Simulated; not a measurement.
`N#[C][Ge]([F])([C]#N)[C]#N` + HCl → `N#[C][Ge]([Cl])([C]#N)[C]#N` + H–F at 298.15 K and 1 bar (ligand exchange at a Ge–F bond).

Computed with an electronic-structure code on PBE0-D4/def2-TZVP structures; ΔE is electronic, products minus reactants. CBS: MP2 limit from def2 TZ/QZ plus the TZ coupled-cluster correction, frozen cores. This one scheme is used for every species. For Ge outer-core shells are correlated without core-valence functions, which leaves a few kJ/mol of doubt a bond. Scalar relativity is left out up to krypton.

```tsv
species	CCSD(T)/CBS energy (Eh)	H − E (kJ/mol)	S (J/(mol·K))
`N#[C][Ge]([F])([C]#N)[C]#N`	-2454.14216	98.7	395.4
HCl	-460.38127	26.6	186.8
`N#[C][Ge]([Cl])([C]#N)[C]#N`	-2814.13505	97.1	406.1
H–F	-100.39570	33.5	173.6
```

H − E and S are ideal-gas, rigid-rotor, harmonic terms from PBE0-D4/def2-TZVP. 1 Eh = 2625.50 kJ/mol, R = 8.31446 J/(mol·K).

Task: By hand: ΔE, ΔH, ΔS and ΔG.

Result: ΔE = (-2814.13505) + (-100.39570) − (-2454.14216) − (-460.38127) = -0.00732 Eh = -19.2 kJ/mol. Δ(H − E) = 97.1 + 33.5 − 98.7 − 26.6 = 5.3, so ΔH = -13.9 kJ/mol. ΔS = 406.1 + 173.6 − 395.4 − 186.8 = -2.5 J/(mol·K). ΔG = -13.9 − 298.15 × (-2.5)/1000 = -13.2 kJ/mol.

Task: By hand: the equilibrium constant, and the temperature at which ΔG would vanish if ΔH and ΔS stayed fixed.

Result: log₁₀ K = −ΔG/(RT ln 10) = 2.3. ΔG = 0 at ΔH/ΔS = 5560 K, far beyond where these terms or the molecules hold.

The number of gas molecules stays the same, so ΔS is small and ΔH decides. A doubt of 5 kJ/mol in ΔE shifts log₁₀ K by 0.9 here. These are equilibria of isolated gas molecules and say nothing of rates. Largest T1 diagnostic: 0.014 (customary marks: 0.02 for closed shells, 0.045 for open ones).

Wall-clock times of runs on species here (2 to 8 atoms): PBE0-D4/def2-TZVP relaxation (4 runs), 0.65 to 52 s each; PBE0-D4/def2-TZVP vibrational analysis (4 runs), 1.2 s to 4.5 min each. They ran on 2 to 4 threads of Arm Neoverse V1 or Arm Neoverse V2 (where recorded). Some hosts were shared, and the program was a development build.
